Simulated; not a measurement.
Program: an electronic-structure code. Geometries: PBE0-D4/def2-TZVP. ΔE: electronic, gas phase. CCSD(T)/CBS is the MP2 limit (def2-TZVPP, def2-QZVPP) plus CCSD(T) − MP2 in def2-TZVPP, frozen cores. Functionals use def2-TZVPP. B3LYP here is the variant with VWN-RPA as its local correlation; programs differ in this. def2 core potentials past Kr. For I outer-core shells are correlated without core-valence functions, which leaves a few kJ/mol of doubt a bond. Each species was taken in one conformer, which may not be the lowest. Close contacts that the SMILES don't draw, and that count in the energies: Al···I 2.94 Å in `C=C(I)[CH2][AlH2]`.

Reaction (ligand exchange at the Al–C bond): `C=C(I)[CH2][AlH2]` + `C=CCO` → `C=CC[O][AlH2]` + `C=C(C)I`

```json
{"level": "r2SCAN-D4", "ΔE (kcal/mol)": "-28.3"}
{"level": "B3LYP-D4", "ΔE (kcal/mol)": "-31.4"}
{"level": "PBE", "ΔE (kcal/mol)": "-26.3"}
{"level": "r2SCAN", "ΔE (kcal/mol)": "-28.5"}
{"level": "B3LYP", "ΔE (kcal/mol)": "-32.8"}
{"level": "MP2/def2-TZVPP", "ΔE (kcal/mol)": "-29.9"}
{"level": "CCSD/def2-TZVPP", "ΔE (kcal/mol)": "-31.8"}
{"level": "HF/CBS(def2)", "ΔE (kcal/mol)": "-38.3"}
```

Problem. What does CCSD(T)/CBS give? (Estimate.)

Solution. The program gave: -29.5 kcal/mol. The listed levels differ from it by 1.2, -1.9, 3.2, 1.0, -3.3, -0.4, -2.3, -8.8 kcal/mol.

Largest T1 diagnostic among the species: 0.013.

In def2-TZVPP, CCSD(T) changes the Hartree–Fock value by +7.7 kcal/mol (the triples alone add +1.5 kcal/mol) and MP2 changes it by +8.2 kcal/mol. The D4 term adds +1.4 kcal/mol with B3LYP and +0.7 kcal/mol with PBE0; it sums over pairs of atoms, weighted by their polarisabilities, and B3LYP, whose exchange is more repulsive, gets the larger term. From PBE to PBE0 (25 % exact exchange), in def2-TZVPP and without D4, ΔE moves by −1.1 kcal/mol.

CCSD(T)/CBS has its own doubt, a few kJ/mol and more with outer-core shells, so smaller differences from it don't rank the levels.

Wall-clock times of runs on species here (9 to 12 atoms): PBE0-D4/def2-TZVPP single point (4 runs), 1.4 to 4.1 s each; B3LYP-D4/def2-TZVPP single point (4 runs), 2.1 to 6.5 s each; r2SCAN-D4/def2-TZVPP single point (4 runs), 2.6 to 6.5 s each; PBE0-D4/def2-TZVP relaxation (4 runs), 12 to 56 s each; CCSD(T)/def2-TZVPP single point (4 runs), 45 s to 5.1 min each; PBE0-D4/def2-TZVP vibrational analysis (2 runs), 60 s to 4 min each. They ran on 4 threads of Arm Neoverse V1 or Arm Neoverse V2 (where recorded). Some hosts were shared with other jobs. The program was a development build.
